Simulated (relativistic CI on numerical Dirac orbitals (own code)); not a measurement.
**Electric-dipole lines of Mt101+**

Method of calculation: Dirac-Coulomb-Breit CI, separate exchange-only KLI orbitals for each configuration, model QED (radiative potential, 1s self-energy scaled to tabulated hydrogen-like ionisation energies), unscaled Slater integrals (own radial code, finite nucleus).

Configuration list (outside the closed core 1s2): 2s2 2p4, 2s 2p5, 2p6, 2s2 2p3 3s, 2s2 2p3 3p, 2s2 2p3 3d, 2p5 3s, 2p5 3p, 2s 2p4 3s, 2p5 3d, 2s 2p4 3p, 2s2 2p3 4s, 2s2 2p3 4p, 2s2 2p2 3s2, 2s 2p4 3d, 2s2 2p3 4d, 2s2 2p3 4f, 2s2 2p2 3s 3p, 2s2 2p3 5s, 2s2 2p2 3s 3d, 2s2 2p3 5p, 2s2 2p2 3p2, 2s2 2p3 5d, 2s2 2p3 5f, 2s2 2p3 5g, 2s2 2p2 3p 3d, 2s2 2p2 3d2, 2s 2p3 3s2, 2s 2p4 4s, 2s 2p4 4p, 2s 2p3 3s 3p, 2s 2p4 4d, 2s 2p4 4f, 2s 2p3 3s 3d, 2s 2p3 3p2, 2s 2p3 3p 3d. Levels of other configurations are missing.

```csv
λ vac (Å),Lower,Upper,A (s⁻¹),gf,Branching (%)
0.4034,2s2 2p4 3P_2 [1],2s2 2p3 3d 3P°_1 [92],1.02e+16,7.49e-01,85.4
0.4035,2s2 2p4 3P_2 [1],2s2 2p3 3d 3D°_2 [91],1.00e+16,1.22e+00,94.4
0.4035,2s2 2p4 1S_0 [2],2s2 2p3 3d 3D°_1 [94],1.04e+16,7.64e-01,94.8
0.4036,2s2 2p4 3P_2 [1],2s2 2p3 3d 3F°_3 [90],9.37e+15,1.60e+00,95.4
0.4320,2s2 2p4 3P_2 [1],2s2 2p3 4d 3D°_3 [65],3.91e+15,7.67e-01,83.9
0.4371,2s2 2p4 3P_2 [1],2s 2p4 3p 3D°_3 [47],3.23e+15,6.47e-01,92.4
0.5676,2s2 2p4 3P_1 [3],2s2 2p3 3d 3P°_2 [123],3.49e+15,8.43e-01,83.6
0.5681,2s2 2p4 1D_2 [4],2s2 2p3 3d 3F°_3 [122],4.62e+15,1.56e+00,99.8
0.5684,2s 2p5 3P°_2 [5],2s 2p4 3d 3D_3 [167],5.44e+15,1.84e+00,76.9
0.5698,2s2 2p4 3P_1 [3],2s2 2p3 3d 3S°_1 [110],7.63e+15,1.11e+00,75.8
0.5700,2s2 2p4 1D_2 [4],2s2 2p3 3d 1D°_2 [112],9.50e+15,2.31e+00,98.6
0.5700,2s2 2p4 1D_2 [4],2s2 2p3 3d 1F°_3 [111],9.15e+15,3.12e+00,99.6
0.5700,2s2 2p4 3P_1 [3],2s2 2p3 3d 3D°_2 [109],9.12e+15,2.22e+00,97.5
0.5707,2s2 2p4 3P_2 [1],2s2 2p3 3d 3D°_3 [25],1.16e+16,3.97e+00,100.0
0.5713,2s2 2p4 3P_2 [1],2s2 2p3 3d 3D°_2 [24],5.15e+15,1.26e+00,99.9
0.5715,2s 2p5 1P°_1 [6],2s 2p4 3d 1D_2 [170],1.05e+16,2.57e+00,83.0
0.5721,2s 2p5 1P°_1 [6],2s 2p4 3d 1P_1 [169],7.68e+15,1.13e+00,84.5
0.5724,2s 2p5 3P°_2 [5],2s 2p4 3d 3P_2 [144],9.24e+15,2.27e+00,89.7
0.5729,2s 2p5 3P°_2 [5],2s 2p4 3d 3D_3 [142],6.83e+15,2.35e+00,94.9
0.5730,2s2 2p4 1S_0 [2],2s2 2p3 3d 1P°_1 [26],7.21e+15,1.07e+00,91.1
1.1875,2s2 2p4 3P_2 [1],2s 2p5 1P°_1 [6],1.16e+15,7.35e-01,72.6
1.1904,2s2 2p3 3s 3P°_2 [7],2s 2p4 3s 3P_2 [48],9.35e+14,9.93e-01,68.0
1.1922,2s2 2p3 3d 3F°_4 [23],2s 2p4 3d 3F_4 [166],1.07e+15,2.05e+00,60.4
1.1928,2s2 2p3 3p 3D_3 [15],2s 2p4 3p 3D°_3 [116],1.05e+15,1.56e+00,42.9
1.1936,2s2 2p3 3p 3D_2 [9],2s 2p4 3p 3D°_2 [61],1.13e+15,1.21e+00,37.8
1.2056,2s2 2p4 3P_2 [1],2s 2p5 3P°_2 [5],6.65e+14,7.24e-01,100.0
1.6013,2s2 2p3 3p 3D_3 [15],2s2 2p3 4d 3F°_4 [63],7.42e+14,2.57e+00,98.6
1.6343,2s2 2p3 3d 3D°_2 [19],2s2 2p3 4f 3F_3 [67],1.20e+15,3.37e+00,74.5
1.6357,2s2 2p3 3d 3F°_3 [20],2s2 2p3 4f 3G_4 [68],1.49e+15,5.39e+00,91.9
1.7347,2s2 2p3 3d 3F°_4 [23],2s2 2p3 4f 3G_5 [72],1.50e+15,7.44e+00,99.4
1.7395,2s2 2p3 3d 3D°_2 [24],2s2 2p3 4f 3F_3 [73],1.21e+15,3.85e+00,78.2
1.7450,2s2 2p3 3d 3D°_3 [25],2s2 2p3 4f 3F_4 [71],1.33e+15,5.46e+00,83.9
1.7495,2s2 2p3 3d 1P°_1 [26],2s2 2p3 4f 1D_2 [74],1.18e+15,2.71e+00,75.8
3.5205,2s2 2p3 4d 3F°_3 [56],2s2 2p3 5f 3G_4 [150],2.63e+14,4.40e+00,30.7
3.7067,2s2 2p3 4d 3F°_4 [63],2s2 2p3 5f 3G_5 [156],2.78e+14,6.30e+00,33.3
3.7443,2s2 2p3 4f 3F_3 [67],2s2 2p3 5g 3G°_4 [157],4.09e+14,7.74e+00,83.8
3.7468,2s2 2p3 4f 3G_4 [68],2s2 2p3 5g 3H°_5 [158],4.57e+14,1.06e+01,93.6
3.7476,2s2 2p3 4f 3F_2 [69],2s2 2p3 5g 3G°_3 [159],3.74e+14,5.51e+00,76.6
3.8326,2s2 2p3 4f 3F_4 [71],2s2 2p3 5g 3G°_5 [161],4.29e+14,1.04e+01,90.7
3.8330,2s2 2p3 4f 3G_5 [72],2s2 2p3 5g 3H°_6 [163],4.60e+14,1.32e+01,97.1
3.8336,2s2 2p3 4f 3F_3 [73],2s2 2p3 5g 3G°_4 [162],4.09e+14,8.11e+00,86.5
3.8396,2s2 2p3 4f 1D_2 [74],2s2 2p3 5g 1F°_3 [164],4.09e+14,6.33e+00,86.6
4.1516,2s2 2p3 3s 3P°_2 [7],2s2 2p3 3p 3D_3 [15],1.05e+14,1.90e+00,89.8
4.1857,2s2 2p3 3p 3D_2 [9],2s2 2p3 3d 3F°_3 [20],7.47e+13,1.37e+00,17.2
10.140,2s2 2p3 4s 3P°_2 [27],2s2 2p3 4p 3D_3 [50],2.51e+13,2.70e+00,13.5
```

Terms are leading LS components. Brackets give the number of a level in order of energy, since labels repeat. The list gives strong lines, with weight on those to low levels, without lines whose two gauges differ by over a factor of 2.5, among the lowest 204 of 1883 levels, so that lines to higher ones, which can be the strongest, are missing. Levels whose partners in the same complex of configurations lie outside the list can be far off, and so can their lines. Rates are taken at the computed energies, electric ones in the length gauge.

At this charge energies of transitions that change n are usually good to better than 1 %, and those within a shell (Δn = 0) to a few per cent.

LS names give the leading component of a level, which can be under half, so a name can repeat, a term be missing and a line seem to break the LS rules.

Run time: the calculation behind this took 6 s on one thread (processor not recorded).
